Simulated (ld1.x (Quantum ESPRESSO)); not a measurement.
Pseudopotential generation for Hf (Z = 72): PAW, LDA (PZ), scalar-relativistic.

hafnium (Hf), PAW, made with ld1.x (Quantum ESPRESSO) 7.5 (LDA (PZ), scalar-relativistic). Core [Kr] 4d10 4f14, reference 5s2 5p6 5d2 6s1 6p0 (charge +1). Waves: 5s (bound): rcut 1.45, rcutus 1.75 bohr; 6s (bound): rcut 1.45, rcutus 1.75 bohr; 5p (bound): rcut 2.10, rcutus 2.20 bohr; 6p (bound, empty): rcut 2.10, rcutus 2.20 bohr; 5d (bound): rcut 1.85, rcutus 2.45 bohr; 5d channel at 1.05 Ry: rcut 1.85, rcutus 2.45 bohr. Local part: all-electron potential smoothed inside 2.15 bohr (lloc = -1). Core correction: Bessel-smoothed model core, default radius (core density twice the valence density). Augmentation charge: PSQ, inside the norm-conserving radii.

All-electron outer shells of the reference configuration (LDA (PZ), scalar-relativistic, ld1.x):

| shell | level (eV) | outermost node (bohr) | outermost maximum (bohr) |
| --- | --- | --- | --- |
| 5s | -74.20 | 0.55 | 1.01 |
| 5p | -42.74 | 0.60 | 1.16 |
| 4f | -24.07 | – | 0.45 |
| 6s | -11.26 | 1.36 | 2.75 |
| 5d | -9.48 | 0.67 | 1.67 |
| 6p | -6.52 | 1.64 | 3.57 |

Results:

* Configuration tests: test run stopped at test 4 of 9 (negative rho)
* Lowest eigenvalue of the overlap operator: -0.38 (s channel); it is negative, so in a basis up to 400 Ry S is not positive definite and the file is unfit for use
* Density cutoff estimated by the generator: 164 Ry

The ghost test of this file was not conclusive. Its overlap operator is not positive definite in a basis up to 400 Ry (lowest eigenvalue s -0.38), so the file is unfit for use: the generalised eigenproblem breaks down once the basis is large enough, and its test numbers describe a broken file.

Generation and tests took about 2.5 s on one core of a shared server CPU.
